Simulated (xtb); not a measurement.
C$_{6}$H$_{11}$N$_{2}$ (SMILES CC(C)(C)N=CC=[N]), doublet, geometry from GFN2-xTB; xtb with GFN1-xTB with GBSA(toluene).

Here is a job for xtb.
```
$ xtb mol.xyz --gfn 1 --uhf 1 --gbsa toluene --json

# file mol.xyz
19

C     -1.31430281    -0.06323542     1.55959429
C     -1.17513935     0.00096504     0.03540851
C     -1.83570645    -1.22540431    -0.60820855
C     -1.83045461     1.28007311    -0.50219545
N      0.17609905     0.01887697    -0.45485573
C      1.22132934    -0.01216121     0.22690987
C      2.53702101     0.01470400    -0.47319221
N      3.63796437    -0.01000145     0.05614783
H     -2.36768652    -0.07231899     1.82645641
H     -0.85332372    -0.96762980     1.95214062
H     -0.84961258     0.80282962     2.02705324
H     -2.89665856    -1.24237407    -0.37424670
H     -1.37849962    -2.13918844    -0.23530089
H     -1.70985762    -1.19081808    -1.68676906
H     -1.36949384     2.15716899    -0.05351112
H     -2.89136783     1.28165835    -0.26744849
H     -1.70456064     1.33619390    -1.57984478
H      1.30104717    -0.05834211     1.31438432
H      2.40508705     0.06104472    -1.56185701
```

Problem. What does xtb print? Leave out banner, timings and long lists.

Solution. 
```
   ID    Z sym.   atoms
    1    6 C      1-4, 6, 7
    2    7 N      5, 8
    3    1 H      9-19

           -------------------------------------------------
          |                Calculation Setup                |
           -------------------------------------------------

           -------------------------------------------------
          |                 G F N 1 - x T B                 |
           -------------------------------------------------

      * Solvation model:               GBSA
        Solvent                        toluene
        Parameter file                 internal GFN1-xTB/GBSA
        Dielectric constant                7.0000E+00
        Reference state                gsolv [1 M gas/solution]
        Free energy shift                  4.2288E-03 Eh       2.6536E+00 kcal/mol
        Temperature                        2.9815E+02 K
        Density                            8.6700E-01 kg/L
        Solvent mass                       9.2140E+01 g/mol
        Interaction kernel             Still
        Born radius scaling (c1)           1.5977E+00
        Born radii integrator          GBOBC
        Born offset                        5.3290E-02 a0       1.0070E-01 AA
        H-bond correction              false
        Ion screening                  false
        Surface tension                    1.0000E-05 Eh       1.5569E+01 dyn/cm
        Grid points                               230 per atom

          ...................................................
          :                      SETUP                      :
          :.................................................:
          :  # basis functions                  54          :
          :  # atomic orbitals                  54          :
          :  # shells                           38          :
          :  # electrons                        45          :
          :  # halogen bonds                     0          :
          :  max. iterations                   250          :
          :  Hamiltonian                  GFN1-xTB          :
          :  restarted?                      false          :
          :  GBSA solvation                   true          :
          :  PC potential                    false          :
          :  electronic temp.          300.0000000     K    :
          :  accuracy                    1.0000000          :
          :  -> integral cutoff          0.2500000E+02      :
[...]
         :: total energy             -24.898659298545 Eh    ::
[...]
    14H     0.03961  0.09620   0.960  0.000  0.000
    15H     0.03848  0.09399   0.962  0.000  0.000
    16H     0.03773  0.09146   0.962  0.000  0.000
    17H     0.03961  0.09620   0.960  0.000  0.000
    18H     0.04037  0.10871   0.960  0.000  0.000
    19H     0.07040  0.14010   0.930  0.000  0.000

Wiberg/Mayer (AO) data.
largest (>0.10) Wiberg bond orders for each atom

 ---------------------------------------------------------------------------
     #   Z sym  total        # sym  WBO       # sym  WBO       # sym  WBO
 ---------------------------------------------------------------------------
     1   6 C    3.996 --     2 C    0.992     9 H    0.984    10 H    0.984
                            11 H    0.984
     2   6 C    3.948 --     1 C    0.992     4 C    0.980     3 C    0.980
                             5 N    0.956
     3   6 C    3.991 --    12 H    0.985    14 H    0.985    13 H    0.985
                             2 C    0.980
     4   6 C    3.991 --    16 H    0.985    17 H    0.985    15 H    0.985
                             2 C    0.980
     5   7 N    3.080 --     6 C    1.882     2 C    0.956     8 N    0.135
     6   6 C    3.957 --     5 N    1.882     7 C    0.964    18 H    0.948
     7   6 C    3.971 --     8 N    2.088     6 C    0.964    19 H    0.891
     8   7 N    2.418 --     7 C    2.088     5 N    0.135
     9   1 H    1.002 --     1 C    0.984
    10   1 H    1.001 --     1 C    0.984
    11   1 H    1.001 --     1 C    0.984
    12   1 H    1.002 --     3 C    0.985
    13   1 H    1.004 --     3 C    0.985
    14   1 H    1.007 --     3 C    0.985
    15   1 H    1.004 --     4 C    0.985
    16   1 H    1.002 --     4 C    0.985
    17   1 H    1.007 --     4 C    0.985
    18   1 H    1.002 --     6 C    0.948
    19   1 H    1.001 --     7 C    0.891
 ---------------------------------------------------------------------------

Topologies differ in total number of bonds
Writing topology from bond orders to xtbtopo.mol

 dipole moment from electron density (au)
     X       Y       Z
  -1.8059  -0.0021   0.1389  total (Debye):    4.604

           -------------------------------------------------
          | TOTAL ENERGY              -24.898659298545 Eh   |
          | GRADIENT NORM               0.033835280296 Eh/α |
          | HOMO-LUMO GAP               1.929958172336 eV   |
           -------------------------------------------------

normal termination of xtb
```
